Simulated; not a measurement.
Reactions of C$_{2}$H$_{6}$AlClSi, SMILES `C=[C](Cl)[AlH][SiH3]`.

Computed with an electronic-structure code on PBE0-D4/def2-TZVP structures; ΔE is electronic, products minus reactants. CCSD(T)/CBS adds triple-zeta CCSD(T) − MP2 to the extrapolated MP2 energy (def2 sets, frozen cores). This one scheme is used for every species. For Br outer-core shells are correlated without core-valence functions, which leaves a few kJ/mol of doubt a bond. Scalar relativity is left out up to krypton. One conformer a species, not always the lowest. Close contacts that the SMILES don't draw, and that count in the energies: Cl···Al 2.46 Å in `[AlH2][C]1(Cl)C[SiH2]1`.

**Question.** Order these by ΔE at CCSD(T)/CBS, lowest first. (An estimate is asked.)
A. `C=[C](Cl)[AlH][SiH3]` + HBr → `C=C(Cl)Br` + `[AlH2][SiH3]`
B. `C=[C](Cl)[AlH][SiH3]` + `[SiH3]BO[SiH3]` → `[SiH3][BH][AlH][SiH3]` + `C=C(Cl)O[SiH3]`
C. `C=[C](Cl)[AlH][SiH3]` → `[AlH2][C]1(Cl)C[SiH2]1`
D. `C=[C](Cl)[AlH][SiH3]` + `C[O][Al]([OH])[F]` → `C[O][Al]([OH])[SiH3]` + `C=[C](Cl)[AlH][F]`
E. `C=[C](Cl)[AlH][SiH3]` → `[Cl][Al]1[CH2]C[SiH2]1`
F. `C=[C](Cl)[AlH][SiH3]` + `C#C[SiH3]` → `C#C[SiH2][AlH][SiH3]` + `C=CCl`
G. `C=[C](Cl)[AlH][SiH3]` + CH₄ → `C=[C](Cl)[AlH][CH3]` + SiH₄
H. `C=[C](Cl)[AlH][SiH3]` + H–F → `C=[C](Cl)[AlH][F]` + SiH₄

**Answer.** E (-56.9 kcal/mol), H (-43.2 kcal/mol), D (-2.7 kcal/mol), F (-0.4 kcal/mol), G (+2.4 kcal/mol), C (+11.8 kcal/mol), A (+20.6 kcal/mol), B (+54.6 kcal/mol).

Largest T1 diagnostic: 0.015, for `C#C[SiH2][AlH][SiH3]`.

Wall times of runs on species here (2 to 12 atoms): PBE0-D4/def2-TZVP relaxation (19 runs), 0.76 s to 3.1 min each; PBE0-D4/def2-TZVP vibrational analysis (14 runs), 1.2 s to 4 min each. They ran on 2 to 4 threads of various AMD EPYC, Arm Neoverse and Intel Xeon processors (where recorded). Some hosts were shared, and the program was a development build.
